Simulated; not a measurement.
Gas-phase electronic energies from the program, PBE0-D4/def2-TZVP geometries. CCSD(T)/CBS adds triple-zeta CCSD(T) − MP2 to the extrapolated MP2 energy (def2 sets, frozen cores). This one scheme is used for every species. Functionals use def2-TZVPP. B3LYP here is the variant with VWN-RPA as its local correlation; programs differ in this. One conformer a species, not always the lowest.

Reaction (substitution at a C–S bond): `NC(=O)S` + `N[SiH3]` → `NC(=O)N[SiH3]` + H₂S

`NC(=O)S`:

Z-matrix (Å, degrees):
```
N
C 1 1.357
H 1 1.003 2 121.6
H 1 1.007 2 115.9 3 155.6
O 2 1.202 1 124.3 3 -164.2
S 2 1.794 1 116.6 3 17.0
H 6 1.343 2 98.6 1 5.4
```

`N[SiH3]`:

```xyz
7

N     0.469   -0.935   -0.207
Si   -0.384    0.518    0.139
H     1.116   -1.307    0.470
H     0.797   -1.109   -1.144
H    -0.979    0.386    1.494
H     0.430    1.771    0.132
H    -1.449    0.677   -0.884
```

`NC(=O)N[SiH3]`:

```xyz
11

N    -1.277    1.578   -0.642
C    -0.823    0.358   -0.222
O    -1.560   -0.594   -0.031
N     0.521    0.242    0.018
Si    1.071   -1.306    0.620
H    -2.229    1.582   -0.965
H    -0.651    2.223   -1.088
H     1.111    1.054   -0.048
H     0.837   -2.385   -0.365
H     0.465   -1.647    1.927
H     2.535   -1.106    0.796
```

H₂S:

Z-matrix (Å, degrees):
```
S
H 1 1.341
H 1 1.341 2 92.3
```

Q: Is it downhill or uphill in electronic energy at CCSD(T)/CBS, and by how much? (Estimate.)

A: Computed: Downhill: ΔE = -43.0 kJ/mol.

Q: What do these levels give: r2SCAN-D4, PBE0-D4, B3LYP-D4, ωB97X-V, ωB97M-V, r2SCAN, PBE0, B3LYP, HF/def2-TZVPP, HF/def2-QZVPP, MP2/CBS(def2), CCSD/CBS(def2)? (Best estimate.)

A: the program gave: r2SCAN-D4 -39.1, PBE0-D4 -42.5, B3LYP-D4 -40.6, ωB97X-V -47.0, ωB97M-V -45.3, r2SCAN -38.3, PBE0 -40.5, B3LYP -37.4, HF/def2-TZVPP -57.9, HF/def2-QZVPP -57.7, MP2/CBS(def2) -39.1, CCSD/CBS(def2) -46.3 kJ/mol.

Largest T1 diagnostic among the species: 0.015.

In def2-TZVPP, CCSD(T) changes the Hartree–Fock value by +11.4 kJ/mol (the triples alone add +3.3 kJ/mol) and MP2 changes it by +15.2 kJ/mol. The D4 term adds −3.1 kJ/mol with B3LYP and −2.0 kJ/mol with PBE0; it sums over pairs of atoms, weighted by their polarisabilities, and B3LYP, whose exchange is more repulsive, gets the larger term. From PBE to PBE0 (25 % exact exchange), in def2-TZVPP and without D4, ΔE moves by −8.9 kJ/mol.

Wall-clock times of runs on species here (3 to 11 atoms): PBE0-D4/def2-TZVPP single point (4 runs), 0.25 to 2.6 s each; B97M-V/def2-TZVPP single point (3 runs), 0.55 to 6.5 s each; wB97X-V/def2-TZVPP single point (4 runs), 0.45 to 7.5 s each; PBE0-D4/def2-TZVP relaxation (4 runs), 0.6 to 27 s each; MP2/def2-QZVPP single point (2 runs), 11 to 21 s each; CCSD(T)/def2-QZVPP single point (2 runs), 8 to 49 s each. They ran on 2 to 4 threads of Arm Neoverse V1 or Arm Neoverse V2 (where recorded). Some hosts were shared with other jobs. The program was a development build.
